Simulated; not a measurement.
Two isomers of C3H7FSi: A = `C=C([SiH3])CF`, B = `C=C(C)[SiH2]F`.

Computed with an electronic-structure code on PBE0-D4/def2-TZVP structures; ΔE is electronic, products minus reactants. CCSD(T)/CBS adds triple-zeta CCSD(T) − MP2 to the extrapolated MP2 energy (def2 sets, frozen cores). DFT in def2-TZVPP. B3LYP here is the variant with VWN-RPA as its local correlation; programs differ in this. Each species was taken in one conformer, which may not be the lowest.

A:

```xyz
12

C    -0.2288    0.5529    1.4716
C    -0.0109    0.1849    0.2112
Si   -0.2613   -1.5945   -0.3055
C     0.4356    1.1615   -0.8261
F     0.5848    2.4368   -0.3237
H    -0.0896    1.5799    1.7939
H    -0.5532   -0.1604    2.2212
H    -1.2853   -1.6893   -1.3820
H    -0.7031   -2.3724    0.8784
H     1.0031   -2.1680   -0.8425
H    -0.2915    1.2111   -1.6459
H     1.4003    0.8575   -1.2507
```

B:

```xyz
12

C     0.508   -0.451    1.440
C    -0.028   -0.143    0.260
C    -1.381   -0.632   -0.165
Si    0.924    0.932   -0.917
F     2.329    1.327   -0.256
H     1.487   -0.091    1.736
H    -0.019   -1.078    2.156
H    -2.057    0.203   -0.375
H    -1.319   -1.224   -1.084
H    -1.840   -1.253    0.608
H     1.205    0.220   -2.191
H     0.190    2.189   -1.214
```

Q: Which is lower in electronic energy at CCSD(T)/CBS, and by how much? (Estimate.)

A: The calculation gave: B, by 221.2 kJ/mol.

Q: Give E(B) − E(A) in kJ/mol with B3LYP, B3LYP-D4, CCSD/def2-TZVPP, PBE-D4, ωB97M-V, CCSD(T)/def2-TZVPP, r2SCAN-D4. (Estimate.)

A: the program gave: B3LYP -212.7, B3LYP-D4 -213.0, CCSD/def2-TZVPP -217.9, PBE-D4 -202.9, ωB97M-V -214.3, CCSD(T)/def2-TZVPP -216.4, r2SCAN-D4 -214.9. None reverses the order clearly.

Largest T1 diagnostic: 0.012.

From PBE to PBE0 (25 % exact exchange), in def2-TZVPP and without D4, E(B) − E(A) moves by −5.8 kJ/mol.

Wall-clock times of runs on species here (12 atoms): PBE-D4/def2-TZVPP single point (2 runs), 2.1 to 2.6 s each; PBE0-D4/def2-TZVPP single point (2 runs), 2.2 to 3 s each; B3LYP-D4/def2-TZVPP single point (2 runs), 3.7 to 4.6 s each; wB97M-V/def2-TZVPP single point (2 runs), 9 to 11 s each; PBE0-D4/def2-TZVP relaxation (2 runs), 22 to 31 s each; CCSD(T)/def2-TZVPP single point (2 runs), 2.1 to 3.1 min each. They ran on 4 threads of Arm Neoverse V1 or Arm Neoverse V2. The hosts were shared, so the times are rough. The program was a development build.
